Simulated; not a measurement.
Geometry (Å), basis def2-TZVP:
```xyz
2

Li     0.01723    -0.00494    -3.22228
F      0.01614     0.02800     3.23062
```

Output of a run of the program:

```
Functional definition: B3LYP
integrals: 0.00 GiB planned
285 factors; their error is unknown
mean field: 0.07 GiB planned
mean field evaluation 1: about -2913.9336 eV, gradient 5.3e1 eV
mean field evaluation 2: about -2549.6051 eV, gradient 1.5e2 eV
mean field evaluation 4: about -2917.6857 eV, gradient 2.1e1 eV
mean field evaluation 8: about -2917.6858 eV, gradient 2.1e1 eV
mean field evaluation 16: about -2919.2699 eV, gradient 2.9e-4 eV
mean field evaluation 32: about -2919.2598 eV, gradient 9.5e-1 eV
mean field -2919.26988287 eV, -107.2811894432 hartree, gradient 8.9e-6 eV, S^2 0.000000; 1 other end points of the search recorded, 0 dependent functions left out
the calculation of the forces begins
reference -2919.27009189 eV, -107.2811971246 hartree; 6, 6 occupied and 39, 39 virtual orbitals, 285 factors
relax step   1: F+E_penalty+E_count = -2919.27053186 eV  Δ(F+E_penalty+E_count) = +0.000e0 eV  max|allowed force component| = 1.817e-1 eV/Å  Δτ_max = 0.0000 Å  (105 SCF iters, accepted)
these checks for a lower state are left out or cut short: starts, cluster_reference, orbital_swaps, neighbouring_geometries, increment
integrals: 0.00 GiB planned
285 factors; their error is unknown
mean field: 0.07 GiB planned
mean field -2919.29153495 eV, -107.2819851426 hartree, gradient 6.9e-6 eV, S^2 0.000000; 0 other end points of the search recorded, 0 dependent functions left out
the calculation of the forces begins
reference -2919.29174312 eV, -107.2819927926 hartree; 6, 6 occupied and 39, 39 virtual orbitals, 285 factors
relax step   2: F+E_penalty+E_count = -2919.29226559 eV  Δ(F+E_penalty+E_count) = -2.173e-2 eV  max|allowed force component| = 1.922e-1 eV/Å  Δτ_max = 0.0581 Å  (38 SCF iters, accepted)
these checks for a lower state are left out or cut short: starts, cluster_reference, orbital_swaps, neighbouring_geometries, increment
integrals: 0.00 GiB planned
285 factors; their error is unknown
mean field: 0.07 GiB planned
mean field -2919.37416049 eV, -107.2850215751 hartree, gradient 9.2e-6 eV, S^2 0.000000; 0 other end points of the search recorded, 0 dependent functions left out
the calculation of the forces begins
reference -2919.37436807 eV, -107.2850292035 hartree; 6, 6 occupied and 39, 39 virtual orbitals, 285 factors
relax step   3: F+E_penalty+E_count = -2919.37526555 eV  Δ(F+E_penalty+E_count) = -8.300e-2 eV  max|allowed force component| = 2.357e-1 eV/Å  Δτ_max = 0.1950 Å  (43 SCF iters, accepted)
these checks for a lower state are left out or cut short: starts, cluster_reference, orbital_swaps, neighbouring_geometries, increment
integrals: 0.00 GiB planned
285 factors; their error is unknown
mean field: 0.07 GiB planned
mean field evaluation 64: about -2919.4623 eV, gradient 3.6e-1 eV
mean field -2919.47651642 eV, -107.2887830861 hartree, gradient 7.7e-6 eV, S^2 0.000000; 0 other end points of the search recorded, 0 dependent functions left out
the calculation of the forces begins
reference -2919.47672116 eV, -107.2887906103 hartree; 6, 6 occupied and 39, 39 virtual orbitals, 285 factors
relax step   4: F+E_penalty+E_count = -2919.47823232 eV  Δ(F+E_penalty+E_count) = -1.030e-1 eV  max|allowed force component| = 2.957e-1 eV/Å  Δτ_max = 0.1950 Å  (44 SCF iters, accepted)
these checks for a lower state are left out or cut short: starts, cluster_reference, orbital_swaps, neighbouring_geometries, increment
integrals: 0.00 GiB planned
285 factors; their error is unknown
mean field: 0.07 GiB planned
mean field -2919.60622326 eV, -107.2935497246 hartree, gradient 1.7e-7 eV, S^2 0.000000; 0 other end points of the search recorded, 0 dependent functions left out
the calculation of the forces begins
reference -2919.60642151 eV, -107.2935570102 hartree; 6, 6 occupied and 39, 39 virtual orbitals, 285 factors
relax step   5: F+E_penalty+E_count = -2919.60895954 eV  Δ(F+E_penalty+E_count) = -1.307e-1 eV  max|allowed force component| = 3.792e-1 eV/Å  Δτ_max = 0.1950 Å  (49 SCF iters, accepted)
these checks for a lower state are left out or cut short: starts, cluster_reference, orbital_swaps, neighbouring_geometries, increment
integrals: 0.00 GiB planned
285 factors; their error is unknown
[...]
mean field -2919.77366681 eV, -107.2997031616 hartree, gradient 8.3e-6 eV, S^2 0.000000; 0 other end points of the search recorded, 0 dependent functions left out
the calculation of the forces begins
reference -2919.77386618 eV, -107.2997104882 hartree; 6, 6 occupied and 39, 39 virtual orbitals, 285 factors
relax step   6: F+E_penalty+E_count = -2919.77813494 eV  Δ(F+E_penalty+E_count) = -1.692e-1 eV  max|allowed force component| = 4.944e-1 eV/Å  Δτ_max = 0.1950 Å  (34 SCF iters, accepted)
these checks for a lower state are left out or cut short: starts, cluster_reference, orbital_swaps, neighbouring_geometries, increment
integrals: 0.00 GiB planned
285 factors; their error is unknown
mean field: 0.07 GiB planned
mean field -2919.99253904 eV, -107.3077465675 hartree, gradient 2.0e-5 eV, S^2 0.000000; 0 other end points of the search recorded, 0 dependent functions left out
the calculation of the forces begins
reference -2919.99273751 eV, -107.3077538612 hartree; 6, 6 occupied and 39, 39 virtual orbitals, 285 factors
relax step   7: F+E_penalty+E_count = -2919.99993409 eV  Δ(F+E_penalty+E_count) = -2.218e-1 eV  max|allowed force component| = 6.509e-1 eV/Å  Δτ_max = 0.1950 Å  (33 SCF iters, accepted)
these checks for a lower state are left out or cut short: starts, cluster_reference, orbital_swaps, neighbouring_geometries, increment
integrals: 0.00 GiB planned
285 factors; their error is unknown
mean field: 0.07 GiB planned
mean field -2920.28072876 eV, -107.3183373447 hartree, gradient 1.5e-5 eV, S^2 0.000000; 0 other end points of the search recorded, 0 dependent functions left out
the calculation of the forces begins
reference -2920.28092685 eV, -107.3183446243 hartree; 6, 6 occupied and 39, 39 virtual orbitals, 285 factors
relax step   8: F+E_penalty+E_count = -2920.29283295 eV  Δ(F+E_penalty+E_count) = -2.929e-1 eV  max|allowed force component| = 8.613e-1 eV/Å  Δτ_max = 0.1950 Å  (36 SCF iters, accepted)
these checks for a lower state are left out or cut short: starts, cluster_reference, orbital_swaps, neighbouring_geometries, increment
integrals: 0.00 GiB planned
285 factors; their error is unknown
mean field: 0.07 GiB planned
mean field -2920.66185726 eV, -107.3323435584 hartree, gradient 6.3e-5 eV, S^2 0.000000; 0 other end points of the search recorded, 0 dependent functions left out
the calculation of the forces begins
reference -2920.66205975 eV, -107.3323510000 hartree; 6, 6 occupied and 39, 39 virtual orbitals, 285 factors
relax step   9: F+E_penalty+E_count = -2920.68059475 eV  Δ(F+E_penalty+E_count) = -3.878e-1 eV  max|allowed force component| = 1.139e0 eV/Å  Δτ_max = 0.1950 Å  (30 SCF iters, accepted)
these checks for a lower state are left out or cut short: starts, cluster_reference, orbital_swaps, neighbouring_geometries, increment
integrals: 0.00 GiB planned
285 factors; their error is unknown
mean field: 0.07 GiB planned
mean field evaluation 128: about -2921.1531 eV, gradient 1.9e-1 eV
mean field -2921.16525181 eV, -107.3508429673 hartree, gradient 8.0e-5 eV, S^2 0.000000; 0 other end points of the search recorded, 0 dependent functions left out
the calculation of the forces begins
reference -2921.16545639 eV, -107.3508504853 hartree; 6, 6 occupied and 39, 39 virtual orbitals, 285 factors
relax step  10: F+E_penalty+E_count = -2921.19127196 eV  Δ(F+E_penalty+E_count) = -5.107e-1 eV  max|allowed force component| = 1.491e0 eV/Å  Δτ_max = 0.1950 Å  (29 SCF iters, accepted)
these checks for a lower state are left out or cut short: starts, cluster_reference, orbital_swaps, neighbouring_geometries, increment
integrals: 0.00 GiB planned
285 factors; their error is unknown
mean field: 0.07 GiB planned
mean field -2921.80622470 eV, -107.3743982862 hartree, gradient 6.1e-5 eV, S^2 0.000000; 0 other end points of the search recorded, 0 dependent functions left out
the calculation of the forces begins
reference -2921.80641024 eV, -107.3744051048 hartree; 6, 6 occupied and 39, 39 virtual orbitals, 285 factors
relax step  11: F+E_penalty+E_count = -2921.83746556 eV  Δ(F+E_penalty+E_count) = -6.462e-1 eV  max|allowed force component| = 1.899e0 eV/Å  Δτ_max = 0.1911 Å  (30 SCF iters, accepted)
these checks for a lower state are left out or cut short: starts, cluster_reference, orbital_swaps, neighbouring_geometries, increment
integrals: 0.00 GiB planned
285 factors; their error is unknown
mean field: 0.07 GiB planned
mean field -2922.63447580 eV, -107.4048359530 hartree, gradient 6.7e-5 eV, S^2 0.000000; 0 other end points of the search recorded, 0 dependent functions left out
the calculation of the forces begins
reference -2922.63465374 eV, -107.4048424922 hartree; 6, 6 occupied and 39, 39 virtual orbitals, 285 factors
relax step  12: F+E_penalty+E_count = -2922.65570915 eV  Δ(F+E_penalty+E_count) = -8.182e-1 eV  max|allowed force component| = 2.281e0 eV/Å  Δτ_max = 0.1950 Å  (28 SCF iters, accepted)
these checks for a lower state are left out or cut short: starts, cluster_reference, orbital_swaps, neighbouring_geometries, increment
integrals: 0.00 GiB planned
285 factors; their error is unknown
mean field: 0.07 GiB planned
mean field -2923.62211088 eV, -107.4411308727 hartree, gradient 1.4e-5 eV, S^2 0.000000; 0 other end points of the search recorded, 0 dependent functions left out
the calculation of the forces begins
reference -2923.62229790 eV, -107.4411377456 hartree; 6, 6 occupied and 39, 39 virtual orbitals, 285 factors
relax step  13: F+E_penalty+E_count = -2923.63431159 eV  Δ(F+E_penalty+E_count) = -9.786e-1 eV  max|allowed force component| = 2.623e0 eV/Å  Δτ_max = 0.1950 Å  (31 SCF iters, accepted)
these checks for a lower state are left out or cut short: starts, cluster_reference, orbital_swaps, neighbouring_geometries, increment
integrals: 0.00 GiB planned
285 factors; their error is unknown
mean field: 0.07 GiB planned
mean field evaluation 160: about -2924.4910 eV, gradient 4.7e-2 eV
mean field -2924.49095691 eV, -107.4730603751 hartree, gradient 6.0e-5 eV, S^2 0.000000; 0 other end points of the search recorded, 0 dependent functions left out
the calculation of the forces begins
reference -2924.49114832 eV, -107.4730674096 hartree; 6, 6 occupied and 39, 39 virtual orbitals, 285 factors
relax step  14: F+E_penalty+E_count = -2924.50319647 eV  Δ(F+E_penalty+E_count) = -8.689e-1 eV  max|allowed force component| = 1.275e0 eV/Å  Δτ_max = 0.1950 Å  (27 SCF iters, accepted)
these checks for a lower state are left out or cut short: starts, cluster_reference, orbital_swaps, neighbouring_geometries, increment
integrals: 0.00 GiB planned
285 factors; their error is unknown
mean field: 0.07 GiB planned
mean field -2924.46176347 eV, -107.4719875361 hartree, gradient 1.4e-5 eV, S^2 0.000000; 0 other end points of the search recorded, 0 dependent functions left out
the calculation of the forces begins
reference -2924.46195268 eV, -107.4719944893 hartree; 6, 6 occupied and 39, 39 virtual orbitals, 285 factors
relax step  15: F+E_penalty+E_count = -2924.47403701 eV  Δ(F+E_penalty+E_count) = +2.916e-2 eV  max|allowed force component| = 2.151e0 eV/Å  Δτ_max = 0.1027 Å  (29 SCF iters, rejected (line search))
these checks for a lower state are left out or cut short: starts, cluster_reference, orbital_swaps, neighbouring_geometries, increment
integrals: 0.00 GiB planned
285 factors; their error is unknown
mean field: 0.07 GiB planned
mean field -2924.56247379 eV, -107.4756885723 hartree, gradient 1.8e-5 eV, S^2 0.000000; 0 other end points of the search recorded, 0 dependent functions left out
the calculation of the forces begins
reference -2924.56266444 eV, -107.4756955785 hartree; 6, 6 occupied and 39, 39 virtual orbitals, 285 factors
relax step  16: F+E_penalty+E_count = -2924.57473263 eV  Δ(F+E_penalty+E_count) = -7.154e-2 eV  max|allowed force component| = 4.532e-2 eV/Å  Δτ_max = 0.0501 Å  (25 SCF iters, accepted)
these checks for a lower state are left out or cut short: starts, cluster_reference, orbital_swaps, neighbouring_geometries, increment
integrals: 0.00 GiB planned
285 factors; their error is unknown
mean field: 0.07 GiB planned
mean field -2924.56253699 eV, -107.4756908948 hartree, gradient 1.0e-5 eV, S^2 0.000000; 0 other end points of the search recorded, 0 dependent functions left out
the calculation of the forces begins
reference -2924.56272761 eV, -107.4756978997 hartree; 6, 6 occupied and 39, 39 virtual orbitals, 285 factors
relax step  17: F+E_penalty+E_count = -2924.57479636 eV  Δ(F+E_penalty+E_count) = -6.372e-5 eV  max|allowed force component| = 5.423e-3 eV/Å  Δτ_max = 0.0016 Å  (20 SCF iters, accepted)
these checks for a lower state are left out or cut short: starts, cluster_reference, orbital_swaps, neighbouring_geometries, increment
integrals: 0.00 GiB planned
285 factors; their error is unknown
mean field: 0.07 GiB planned
mean field evaluation 192: about -2924.5625 eV, gradient 1.7e-5 eV
mean field -2924.56253796 eV, -107.4756909305 hartree, gradient 1.7e-5 eV, S^2 0.000000; 0 other end points of the search recorded, 0 dependent functions left out
the calculation of the forces begins
reference -2924.56272858 eV, -107.4756979355 hartree; 6, 6 occupied and 39, 39 virtual orbitals, 285 factors
relax step  18: F+E_penalty+E_count = -2924.57479727 eV  Δ(F+E_penalty+E_count) = -9.156e-7 eV  max|allowed force component| = 1.476e-5 eV/Å  Δτ_max = 0.0002 Å  (16 SCF iters, accepted)
integrals: 0.00 GiB planned
285 factors; their error is unknown
mean field: 0.07 GiB planned
mean field -2924.56253796 eV, -107.4756909305 hartree, gradient 2.0e-5 eV, S^2 0.000000; 1 other end points of the search recorded, 0 dependent functions left out
the calculation of the forces begins
reference -2924.56272858 eV, -107.4756979355 hartree; 6, 6 occupied and 39, 39 virtual orbitals, 285 factors
Total energy: -2924.57498789 eV, -107.4761484568 hartree
Atom 0 at     0.016816     0.007546    -0.776593 Å, force    -0.000000     0.000000     0.000015 eV/Å
Atom 1 at     0.016551     0.015517     0.784937 Å, force     0.000000    -0.000000    -0.000015 eV/Å
Dipole moment:     0.000216    -0.006515    -1.276248 e Å
```

Q: Write an input that produces this run.

A: Several could match; the one computed here: 
Input:
```yaml
crystal:
  periodic: [false, false, false]
  atoms:
    - {symbol: Li, position_ang: [0.01723014, -0.00493874, -3.22228035]}
    - {symbol: F, position_ang: [0.01613688, 0.02800158, 3.23062462]}
basis:
  gaussian:
    orbitals: def2-TZVP
hamiltonian:
  xc: b3lyp
  dispersion: d3bj
relax: {f_tol: 0.002, max_steps: 150}
```
